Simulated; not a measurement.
The numbers below are computed, except where a source is named.
Fe5+, configuration [He] 2s2 2p5 3s2 3p6 3d4 (not the ground configuration).

Code: a radial shooting solver on a logarithmic mesh with Libxc functionals. Model: non-relativistic Kohn-Sham, PBE, spin-polarised, spherical densities, point nucleus; open shells are filled with parallel spins first.

Energy parts (Ry):
total: -2460.78796
kinetic: 2459.12193
electron-nucleus: -5708.41429
Hartree: 890.87633
exchange-correlation: -102.37193

Orbitals (lengths in bohr, moments of r in powers of bohr):
1s up: occ. 1; eigenvalue (Ry) -521.2960; <r^2> 0.004686; <1/r> 25.52
1s down: occ. 1; eigenvalue (Ry) -521.0164; <r^2> 0.004681; <1/r> 25.53
2s up: occ. 1; eigenvalue (Ry) -68.69288; <r^2> 0.08377; <1/r> 5.542
2s down: occ. 1; eigenvalue (Ry) -67.98565; <r^2> 0.08375; <1/r> 5.541
2p up: occ. 3; eigenvalue (Ry) -61.01909; <r^2> 0.06624; <1/r> 5.496
2p down: occ. 2; eigenvalue (Ry) -60.28557; <r^2> 0.06626; <1/r> 5.496
3s up: occ. 1; eigenvalue (Ry) -13.32432; <r^2> 0.6852; <1/r> 1.832
3s down: occ. 1; eigenvalue (Ry) -12.86743; <r^2> 0.6974; <1/r> 1.812
3p up: occ. 3; eigenvalue (Ry) -10.90641; <r^2> 0.7243; <1/r> 1.737
3p down: occ. 3; eigenvalue (Ry) -10.44836; <r^2> 0.7431; <1/r> 1.714
3d up: occ. 4; eigenvalue (Ry) -6.85618; <r^2> 0.8010; <1/r> 1.541
3d down: occ. 0; eigenvalue (Ry) -6.39053; <r^2> 0.8538; <1/r> 1.503

The highest occupied level is 3d up at -93.283 eV. Spin moment in Bohr magnetons: 5. The spin density at the nucleus is -1.491 e/bohr^3 (1s -3.930, 2s 0.392, 3s 2.047), a Fermi contact field of -78.2 T. Summed over all electrons, <r^2> = 9.497 bohr^2, which gives a Langevin (diamagnetic) susceptibility term of -7.52 x 10^-6 cm^3/mol. Virial ratio -V/T = 2.00068. The electron density at the nucleus is 1.197e+04 e/bohr^3.

Timing: the calculation behind this took 0.08 s (wall time) on one thread (processor not recorded).
